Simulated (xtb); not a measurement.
xtb input (GFN2-xTB):

```bash
xtb mol.xyz --gfn 2 --ohess tight --chrg 1 --uhf 1
```
mol.xyz:
```
3

Ce     0.02920868     0.02980802     0.03582426
O      1.59772247     0.33046663    -1.33246924
O     -1.59444503    -0.28906721     1.31889060
```

From its output:

```
[ERROR] Program stopped due to fatal error
-3- Single point calculation terminated
-2- xtb_calculator_singlepoint: Electronic structure method terminated
-1- scf: Self consistent charge iterator did not converge
########################################################################
```

Convergence was not reached.
